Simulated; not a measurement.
Consider the redistribution: `[CH3][Ti]([OH])([OH])[OH]` + `CC1=CC(C(F)(F)F)=[O+][Ti-]([Cl])([Cl])([Cl])[O]1` → `CC1=CC(C(F)(F)F)=[O+][Ti-]([OH])([OH])([OH])[O]1` + `[CH3][Ti]([Cl])([Cl])[Cl]`.

Program: an electronic-structure code. Geometries: PBE0-D4/def2-TZVP. ΔE: electronic, gas phase. CBS: MP2 limit from def2 TZ/QZ plus the TZ coupled-cluster correction, frozen cores. DFT in def2-TZVPP. For Ti outer-core shells are correlated without core-valence functions, which leaves a few kJ/mol of doubt a bond. Scalar relativity is left out up to krypton. Each species was taken in one conformer, which may not be the lowest.

`[CH3][Ti]([OH])([OH])[OH]`:

Z-matrix (Å, degrees):
```
C
Ti 1 2.071
H 1 1.094 2 109.6
H 1 1.093 2 109.3 3 119.8
H 1 1.094 2 110.2 3 -120.0
O 2 1.799 1 105.6 3 -61.7
O 2 1.792 1 105.2 3 -179.0
O 2 1.777 1 104.6 3 58.7
H 6 0.957 2 132.4 1 100.4
H 7 0.956 2 139.4 1 -85.5
H 8 0.953 2 155.9 1 116.5
```

`CC1=CC(C(F)(F)F)=[O+][Ti-]([Cl])([Cl])([Cl])[O]1`:

Cartesian coordinates in Å:
```
C 2.086 -1.389 1.135
C 1.037 -0.597 0.441
C -0.285 -0.608 0.857
C -1.221 0.159 0.173
C -2.688 0.168 0.628
F -3.039 1.396 0.996
F -3.477 -0.218 -0.369
F -2.892 -0.650 1.661
O -0.990 0.883 -0.819
Ti 0.720 1.290 -1.883
Cl -0.328 0.528 -3.645
Cl 2.738 1.481 -2.770
Cl 0.374 3.401 -1.426
O 1.442 0.092 -0.561
H 2.555 -2.067 0.417
H 2.868 -0.712 1.488
H 1.685 -1.957 1.972
H -0.585 -1.202 1.705
```

`CC1=CC(C(F)(F)F)=[O+][Ti-]([OH])([OH])([OH])[O]1`:

Z-matrix (Å, degrees):
```
Ti
O 1 2.052
O 1 1.807 2 122.4
O 1 1.808 2 122.8 3 -166.3
C 1 3.055 2 17.7 3 -83.2
O 1 1.806 2 82.3 3 96.9
O 1 2.029 2 79.7 3 -83.3
H 1 2.440 2 120.7 3 23.2
H 1 2.439 2 121.0 3 170.4
C 5 1.532 1 142.3 2 0.1
C 5 1.374 1 98.0 2 -179.9
H 6 0.959 1 126.1 2 -0.1
C 7 1.254 1 138.0 2 0.1
F 10 1.333 5 110.2 1 -59.7
F 10 1.333 5 110.2 1 59.4
F 10 1.333 5 112.6 1 179.9
H 11 1.078 5 120.1 1 -180.0
C 13 1.492 7 117.0 1 180.0
H 18 1.088 13 112.4 7 -179.6
H 18 1.093 13 108.8 7 58.6
H 18 1.093 13 108.8 7 -57.7
```

`[CH3][Ti]([Cl])([Cl])[Cl]`:

```xyz
8

C     0.431    0.962    0.285
Ti   -0.367   -0.819   -0.243
Cl    1.125   -1.745   -1.528
Cl   -0.674   -1.876    1.635
Cl   -2.218   -0.323   -1.275
H     1.371    0.778    0.812
H     0.610    1.544   -0.623
H    -0.278    1.480    0.937
```

| level | ΔE (kJ/mol) |
| --- | --- |
| r2SCAN0-D4 | -23.8 |
| B2PLYP | -19.5 |
| CAM-B3LYP | -23.3 |
| HF/def2-SVP | -37.4 |

What does CCSD(T)/CBS give? (An estimate is asked.)

The program gave: -21.2 kJ/mol. The listed levels differ from it by -2.6, 1.7, -2.1, -16.2 kJ/mol.

Largest T1 diagnostic among the species: 0.023, so the coupled-cluster value is less sure than usual.

The D4 term adds +3.7 kJ/mol with B3LYP and +2.2 kJ/mol with PBE0; it sums over pairs of atoms, weighted by their polarisabilities, and B3LYP, whose exchange is more repulsive, gets the larger term. From BLYP to BHLYP (50 % exact exchange), in def2-TZVPP and without D4, ΔE moves by −8.2 kJ/mol.

B3LYP here is the variant with VWN-RPA as its local correlation; programs differ in this.

CCSD(T)/CBS has its own doubt, a few kJ/mol and more with outer-core shells, so smaller differences from it don't rank the levels.

Wall times of runs on species here (8 to 21 atoms): PBE0-D4/def2-TZVPP single point (4 runs), 2.5 to 4.3 s each on 4 to 11 threads, plus one NVIDIA H100 GPU for 2 of the runs; r2SCAN0-D4/def2-TZVPP single point (4 runs), 2.8 to 7 s each on 4 to 11 threads, plus one NVIDIA H100 GPU for 2 of the runs; CCSD(T)/def2-SVP single point (4 runs), 6 to 12 s each on 4 to 11 threads, plus one NVIDIA H100 GPU for 2 of the runs; PBE0-D4/def2-TZVP relaxation (4 runs), 11 to 65 s each on 4 to 11 threads, plus one NVIDIA H100 GPU for 2 of the runs; PBE0-D4/def2-TZVP vibrational analysis (2 runs), 2.2 to 2.8 min each on 4 threads; CCSD(T)/def2-TZVPP single point (4 runs), 99 s to 6.3 min each on 4 to 11 threads, plus one NVIDIA H100 GPU for 2 of the runs. They ran on AMD EPYC 7R13 or AMD EPYC 7R43 (where recorded). Some hosts were shared, so the times are rough. The program was a development build.
